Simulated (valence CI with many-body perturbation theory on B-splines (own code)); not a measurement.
Results of a calculation; reference values are marked as such.
# Level structure of Cm74+

Method: configuration interaction combined with many-body perturbation theory (CI+MBPT): four valence electrons over a frozen Dirac-Fock core [Ar], radial functions for each j: 7 s, 7 p, 8 d, 6 f, 4 g, 1 h, with the one-electron correlation potential Σ1, the two-electron term Σ2, the three-electron term Σ3, Breit, model QED; selected CI, second order for the rest, scaled by the run's own slope (own B-spline code, finite nucleus).

No measured spectrum was set against this ion. As an estimate, large intervals hold to a few tenths of a per cent, small ones and those within an open d or f shell to about a per cent. The list stops below the first excitations out of the core. Only levels of the ground parity were solved; by the run's estimate the other parity begins above the list, which can be wrong where configurations are misplaced.

Levels 1 to 5 of 5, with energies above the lowest level, (3d3/2^4) J=0. "Leading %" is the weight of the configuration and term that name the level; weights of strongly mixed levels are sums over their largest components and can fall short, so below about 35 % the name and the second component can differ from the true leading terms, or belong to a minority configuration. In the jj column 3d3/2^4 stands for four electrons in 3d with j = 3/2.

```json
{"No.": "1", "Configuration": "3d4", "Term": "3P", "J": "0", "E (eV)": "0.00", "Leading %": "62", "Second component": "22 % 3d4 5D", "Leading jj": "3d3/2^4 (100 %)"}
{"No.": "2", "Configuration": "3d4", "Term": "5D", "J": "1", "E (eV)": "235.32", "Leading %": "52", "Second component": "48 % 3d4 3P", "Leading jj": "3d3/2^3 3d5/2 (100 %)"}
{"No.": "3", "Configuration": "3d4", "Term": "1G", "J": "4", "E (eV)": "249.82", "Leading %": "27", "Second component": "27 % 3d4 3F", "Leading jj": "3d3/2^3 3d5/2 (100 %)"}
{"No.": "4", "Configuration": "3d4", "Term": "1D", "J": "2", "E (eV)": "257.53", "Leading %": "22", "Second component": "22 % 3d4 5D", "Leading jj": "3d3/2^3 3d5/2 (99 %)"}
{"No.": "5", "Configuration": "3d4", "Term": "3F", "J": "3", "E (eV)": "261.49", "Leading %": "32", "Second component": "20 % 3d4 3G", "Leading jj": "3d3/2^3 3d5/2 (99 %)"}
```

The ionisation energy to 3d3 2D_3/2 of the next ion comes out as 9627.3 eV (NIST: 9630 ± 90 eV (theoretical)). All 5 levels together are meant to be complete up to 343.92 eV.

Run time: the run behind this took 18 s (wall time) on one thread of Arm Neoverse V2. The host was shared with other jobs, which can slow a run.
